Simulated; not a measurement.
Frontier orbitals of C2H4ClFSi2, SMILES `F[SiH2]C#C[SiH2]Cl`.

Cartesian coordinates in Å:
```
F -3.342 -0.135 -0.213
Si -2.257 0.091 0.933
C -0.595 0.015 0.190
C 0.526 -0.030 -0.274
Si 2.198 -0.102 -0.995
Cl 3.577 0.177 0.492
H -2.401 -0.988 1.933
H -2.473 1.427 1.526
H 2.416 -1.432 -1.600
H 2.351 0.978 -1.992
```

Charge 0, multiplicity 1. Geometry: relaxed with PBE0-D4/def2-TZVP. Basis def2-TZVPP.

Orbital energies of one run (eV). Highest occupied ones, from the top: -7.51, -7.87, -8.03, -8.27, -8.82, -9.40, -9.85, -10.09, -10.78, -11.13, -11.27, -12.02, -14.16, -15.02. Empty: -2.81, -2.14, -0.79, -0.23, 0.10, 0.36.

Which functional gave them?
A. LC-ωPBE
B. BHLYP
C. ωB97X-V
D. LDA (SPW92)

D. HOMO energies: LDA (SPW92) -7.51, ωB97X-V -10.93, BHLYP -9.66, LC-ωPBE -11.33 eV.

LC-ωPBE has ω = 0.4 bohr⁻¹.

Wall times of runs on this molecule (10 atoms): PBE0-D4/def2-TZVPP single point, 5.5 s; PBE0-D4/def2-TZVP vibrational analysis, 4 min. They ran on 4 threads of Intel Xeon Platinum 8259CL. The hosts were shared, and the program was a development build.
